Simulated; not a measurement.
System: C6H7N, charge 0, multiplicity 1. 
Structure (B3LYP-D3(BJ)/def2-TZVP minimum search):
```
C
C 1 1.3935
H 2 1.0840 1 120.06
C 2 1.3858 3 120.39 1 -180.00
H 4 1.0821 2 121.08 3 0.00
C 4 1.3905 5 120.31 2 -180.00
N 6 1.3310 4 122.96 5 180.00
C 7 1.3325 6 117.63 4 0.00
H 6 1.0848 7 116.45 8 180.00
H 8 1.0862 7 116.03 6 180.00
C 1 1.5021 2 121.83 3 0.00
H 11 1.0900 1 111.14 2 180.00
H 11 1.0924 12 107.91 1 -122.17
H 11 1.0924 12 107.91 13 -115.66
```

Total electronic energies in hartree. Cores are frozen in the correlated levels unless marked. Spin-orbit coupling is left out. Non-relativistic. CBS marks a two-point X^-3 extrapolation of the correlation energy; Hartree-Fock from the larger set. The bracket is a focal-point correction in the basis named.

The Hartree-Fock reference is unstable (checked in the largest basis), which strains HF and MP2. 

| level | program | energy (Eh) |
|---|---|---|
| r2SCANh/def2-TZVPD | unnamed code | [?] |
| B2GP-PLYP-D4/def2-TZVPD | unnamed code + dftd4 | [?] |
| MP2/cc-pVDZ | unnamed code | -286.70808 |
| RI-MP2/aug-cc-pVTZ | unnamed code | -287.00728 |
| RI-MP2/CBS(aug-cc-pVTZ,aug-cc-pVQZ) | unnamed code | -287.1335 |
| SCS-MP2/6-31G* | unnamed code | -286.62544 |
| CCSD(T)/cc-pVDZ | unnamed code | -286.79478 |
| RI-MP2/CBS(cc-pVTZ,cc-pVQZ)+[CCSD(T)-MP2]/cc-pVQZ | unnamed code | -287.2110 |
| CCSD(T)/CBS(cc-pVTZ,cc-pVQZ) | unnamed code | -287.2052 |

Question: What belongs in the gaps?

Answer: 
- r2SCANh/def2-TZVPD, energy (Eh): -287.52162
- B2GP-PLYP-D4/def2-TZVPD, energy (Eh): -287.39579
